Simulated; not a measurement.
Relaxation of FH5O2Si2 (intended: SMILES O[Si](O)(F)[SiH3]; every atom displaced at random, sigma 0.30 A). Method: PBE0/def2-TZVP, restricted.

Input:
```yaml
crystal:
  periodic: [false, false, false]
  atoms:
    - { symbol: O, position_ang: [-1.6938, -1.2145, 1.6153] }
    - { symbol: Si, position_ang: [-0.5198, -0.2511, -0.4076] }
    - { symbol: O, position_ang: [-1.4051, 1.186, -0.8027] }
    - { symbol: F, position_ang: [-1.1132, -1.7902, -1.7422] }
    - { symbol: Si, position_ang: [1.5215, 0.1203, -0.2545] }
    - { symbol: H, position_ang: [-1.1844, 0.0348, 1.9275] }
    - { symbol: H, position_ang: [-1.353, 1.5306, 0.8803] }
    - { symbol: H, position_ang: [1.7775, 0.3943, -1.3058] }
    - { symbol: H, position_ang: [2.1342, -0.9028, -0.5573] }
    - { symbol: H, position_ang: [1.8359, 0.8926, 0.6471] }
basis:
  gaussian: { orbitals: def2-TZVP }
hamiltonian:
  xc: pbe0
magnetization:
  spin_polarized: false
relax:
  f_tol: 0.004
  max_steps: 150
  escape_saddle: false
```

Output:

```
[...]
integrals: 0.12 GiB planned
1214 factors; their error is unknown
mean field: 1.01 GiB planned
mean field -22642.16762636 eV, -832.0843128562 hartree, gradient 9.7e-6 eV, S^2 0.000000; 0 other end points of the search recorded, 0 dependent functions left out
the calculation of the forces begins
reference -22642.16765899 eV, -832.0843140553 hartree; 29, 29 occupied and 168, 168 virtual orbitals, 1214 factors
relax step  12: F+E_penalty+E_count = -22642.16762636 eV  Δ(F+E_penalty+E_count) = -2.285e-2 eV  max|allowed force component| = 1.055e-1 eV/Å  Δτ_max = 0.1500 Å  (30 SCF iters, accepted)
these checks for a lower state are left out or cut short: starts, cluster_reference, orbital_swaps, neighbouring_geometries, increment
integrals: 0.12 GiB planned
1214 factors; their error is unknown
mean field: 1.02 GiB planned
mean field -22642.17624461 eV, -832.0846295710 hartree, gradient 1.3e-5 eV, S^2 0.000000; 0 other end points of the search recorded, 0 dependent functions left out
the calculation of the forces begins
reference -22642.17627728 eV, -832.0846307717 hartree; 29, 29 occupied and 168, 168 virtual orbitals, 1214 factors
relax step  13: F+E_penalty+E_count = -22642.17624461 eV  Δ(F+E_penalty+E_count) = -8.618e-3 eV  max|allowed force component| = 5.411e-2 eV/Å  Δτ_max = 0.0791 Å  (30 SCF iters, accepted)
these checks for a lower state are left out or cut short: starts, cluster_reference, orbital_swaps, neighbouring_geometries, increment
integrals: 0.12 GiB planned
1214 factors; their error is unknown
mean field: 1.02 GiB planned
mean field -22642.17711585 eV, -832.0846615888 hartree, gradient 1.1e-5 eV, S^2 0.000000; 0 other end points of the search recorded, 0 dependent functions left out
the calculation of the forces begins
reference -22642.17714851 eV, -832.0846627890 hartree; 29, 29 occupied and 168, 168 virtual orbitals, 1214 factors
relax step  14: F+E_penalty+E_count = -22642.17711585 eV  Δ(F+E_penalty+E_count) = -8.712e-4 eV  max|allowed force component| = 4.177e-2 eV/Å  Δτ_max = 0.0105 Å  (32 SCF iters, accepted)
these checks for a lower state are left out or cut short: starts, cluster_reference, orbital_swaps, neighbouring_geometries, increment
integrals: 0.12 GiB planned
1214 factors; their error is unknown
mean field: 1.02 GiB planned
mean field -22642.18013749 eV, -832.0847726319 hartree, gradient 1.1e-5 eV, S^2 0.000000; 0 other end points of the search recorded, 0 dependent functions left out
the calculation of the forces begins
reference -22642.18017016 eV, -832.0847738323 hartree; 29, 29 occupied and 168, 168 virtual orbitals, 1214 factors
relax step  15: F+E_penalty+E_count = -22642.18013749 eV  Δ(F+E_penalty+E_count) = -3.022e-3 eV  max|allowed force component| = 2.906e-2 eV/Å  Δτ_max = 0.0796 Å  (31 SCF iters, accepted)
these checks for a lower state are left out or cut short: starts, cluster_reference, orbital_swaps, neighbouring_geometries, increment
integrals: 0.12 GiB planned
1214 factors; their error is unknown
mean field: 1.02 GiB planned
mean field evaluation 128: about -22642.0984 eV, gradient 2.6e-2 eV
mean field -22642.18060662 eV, -832.0847898720 hartree, gradient 1.1e-5 eV, S^2 0.000000; 0 other end points of the search recorded, 0 dependent functions left out
the calculation of the forces begins
reference -22642.18063930 eV, -832.0847910731 hartree; 29, 29 occupied and 168, 168 virtual orbitals, 1214 factors
relax step  16: F+E_penalty+E_count = -22642.18060662 eV  Δ(F+E_penalty+E_count) = -4.691e-4 eV  max|allowed force component| = 1.337e-1 eV/Å  Δτ_max = 0.0632 Å  (30 SCF iters, accepted)
these checks for a lower state are left out or cut short: starts, cluster_reference, orbital_swaps, neighbouring_geometries, increment
integrals: 0.12 GiB planned
1214 factors; their error is unknown
mean field: 1.02 GiB planned
mean field -22642.18069087 eV, -832.0847929681 hartree, gradient 1.1e-5 eV, S^2 0.000000; 0 other end points of the search recorded, 0 dependent functions left out
the calculation of the forces begins
reference -22642.18072352 eV, -832.0847941682 hartree; 29, 29 occupied and 168, 168 virtual orbitals, 1214 factors
relax step  17: F+E_penalty+E_count = -22642.18069087 eV  Δ(F+E_penalty+E_count) = -8.425e-5 eV  max|allowed force component| = 1.029e-1 eV/Å  Δτ_max = 0.0118 Å  (32 SCF iters, accepted)
these checks for a lower state are left out or cut short: starts, cluster_reference, orbital_swaps, neighbouring_geometries, increment
integrals: 0.12 GiB planned
1214 factors; their error is unknown
mean field: 1.02 GiB planned
mean field -22642.18095348 eV, -832.0848026189 hartree, gradient 1.1e-5 eV, S^2 0.000000; 0 other end points of the search recorded, 0 dependent functions left out
the calculation of the forces begins
reference -22642.18098613 eV, -832.0848038187 hartree; 29, 29 occupied and 168, 168 virtual orbitals, 1214 factors
relax step  18: F+E_penalty+E_count = -22642.18095348 eV  Δ(F+E_penalty+E_count) = -2.626e-4 eV  max|allowed force component| = 2.390e-2 eV/Å  Δτ_max = 0.0110 Å  (32 SCF iters, accepted)
these checks for a lower state are left out or cut short: starts, cluster_reference, orbital_swaps, neighbouring_geometries, increment
integrals: 0.12 GiB planned
1214 factors; their error is unknown
mean field: 1.02 GiB planned
mean field -22642.18096873 eV, -832.0848031792 hartree, gradient 1.1e-5 eV, S^2 0.000000; 0 other end points of the search recorded, 0 dependent functions left out
the calculation of the forces begins
reference -22642.18100138 eV, -832.0848043793 hartree; 29, 29 occupied and 168, 168 virtual orbitals, 1214 factors
relax step  19: F+E_penalty+E_count = -22642.18096873 eV  Δ(F+E_penalty+E_count) = -1.525e-5 eV  max|allowed force component| = 6.845e-2 eV/Å  Δτ_max = 0.0170 Å  (31 SCF iters, accepted)
these checks for a lower state are left out or cut short: starts, cluster_reference, orbital_swaps, neighbouring_geometries, increment
integrals: 0.12 GiB planned
1214 factors; their error is unknown
mean field: 1.02 GiB planned
mean field evaluation 160: about -22642.1811 eV, gradient 1.1e-5 eV
mean field -22642.18108568 eV, -832.0848074773 hartree, gradient 1.1e-5 eV, S^2 0.000000; 0 other end points of the search recorded, 0 dependent functions left out
the calculation of the forces begins
reference -22642.18111835 eV, -832.0848086777 hartree; 29, 29 occupied and 168, 168 virtual orbitals, 1214 factors
relax step  20: F+E_penalty+E_count = -22642.18108568 eV  Δ(F+E_penalty+E_count) = -1.170e-4 eV  max|allowed force component| = 7.302e-3 eV/Å  Δτ_max = 0.0068 Å  (33 SCF iters, accepted)
these checks for a lower state are left out or cut short: starts, cluster_reference, orbital_swaps, neighbouring_geometries, increment
integrals: 0.12 GiB planned
1214 factors; their error is unknown
mean field: 1.02 GiB planned
mean field -22642.18109611 eV, -832.0848078604 hartree, gradient 1.6e-5 eV, S^2 0.000000; 0 other end points of the search recorded, 0 dependent functions left out
the calculation of the forces begins
reference -22642.18112878 eV, -832.0848090609 hartree; 29, 29 occupied and 168, 168 virtual orbitals, 1214 factors
relax step  21: F+E_penalty+E_count = -22642.18109611 eV  Δ(F+E_penalty+E_count) = -1.043e-5 eV  max|allowed force component| = 2.590e-3 eV/Å  Δτ_max = 0.0044 Å  (23 SCF iters, accepted)
integrals: 0.12 GiB planned
1214 factors; their error is unknown
mean field: 1.02 GiB planned
mean field -22642.18109611 eV, -832.0848078604 hartree, gradient 2.0e-5 eV, S^2 0.000000; 1 other end points of the search recorded, 0 dependent functions left out
the calculation of the forces begins
reference -22642.18112878 eV, -832.0848090609 hartree; 29, 29 occupied and 168, 168 virtual orbitals, 1214 factors
Total energy: -22642.18112878 eV, -832.0848090609 hartree
Atom 0 at    -1.189007    -0.949237     1.274211 Å, force     0.001558     0.001599    -0.000688 eV/Å
Atom 1 at    -0.721026    -0.206538    -0.106792 Å, force    -0.002365    -0.001569     0.002590 eV/Å
Atom 2 at    -1.345656     1.293899    -0.258357 Å, force     0.000461     0.000694    -0.000760 eV/Å
Atom 3 at    -1.317069    -1.157967    -1.237439 Å, force     0.000115    -0.000138    -0.001320 eV/Å
Atom 4 at     1.592331    -0.001425    -0.349234 Å, force     0.000090    -0.000456    -0.000677 eV/Å
Atom 5 at    -1.008192    -0.505237     2.103849 Å, force    -0.000139    -0.000105     0.000336 eV/Å
Atom 6 at    -2.299499     1.401949    -0.258223 Å, force     0.000054    -0.000515     0.000083 eV/Å
Atom 7 at     1.931249     0.682436    -1.623733 Å, force     0.000440     0.000415     0.000589 eV/Å
Atom 8 at     2.219636    -1.348887    -0.330924 Å, force    -0.000117     0.000009    -0.000349 eV/Å
Atom 9 at     2.137034     0.791008     0.786743 Å, force    -0.000096     0.000065     0.000197 eV/Å
Dipole moment:    -0.068751     0.284538     0.349023 e Å
```

Vibrations at the relaxed geometry, end of the output:

```
Atom 1 at    -0.721026    -0.206538    -0.106792 Å, force    -0.002354    -0.001524     0.002601 eV/Å
Atom 2 at    -1.345656     1.293899    -0.258357 Å, force     0.000539     0.000679    -0.000755 eV/Å
Atom 3 at    -1.317069    -1.157967    -1.237439 Å, force     0.000151    -0.000181    -0.001365 eV/Å
Atom 4 at     1.592331    -0.001425    -0.349234 Å, force    -0.000006    -0.000403    -0.000634 eV/Å
Atom 5 at    -1.008192    -0.505237     2.103849 Å, force    -0.000176    -0.000111     0.000351 eV/Å
Atom 6 at    -2.299499     1.401949    -0.258223 Å, force     0.000041    -0.000529     0.000102 eV/Å
Atom 7 at     1.931249     0.682436    -1.623733 Å, force     0.000438     0.000421     0.000566 eV/Å
Atom 8 at     2.219636    -1.348887    -0.330924 Å, force    -0.000168    -0.000012    -0.000334 eV/Å
Atom 9 at     2.137034     0.791008     0.786743 Å, force    -0.000020     0.000080     0.000159 eV/Å
Dipole moment:    -0.068752     0.284541     0.349020 e Å
Vibrations: 85.53 138.13 145.23 205.41 240.33 292.65 318.52 362.85 481.48 518.10 522.38 769.35 793.00 840.46 909.60 929.21 932.41 953.85 962.19 2218.76 2231.44 2238.96 3897.56 3928.79 cm⁻¹, zero-point energy 1.544607 eV
```

Outcome: the intended bonds are there; minimum. Another start of this set ends 0.67 kcal/mol lower at this level (same bonds; that end against this one: another conformation, H–O–Si–O torsions 37/157° against 56/59°; C1). Bonds are judged by distance (1.2 times the sum of covalent radii, 1.32 for bridging hydrogen, 1.5 where pieces are held stiffly; atoms across a flat four-ring of two O, N, S or halogen bridges, and doubly bridged s-block atoms, are not joined).
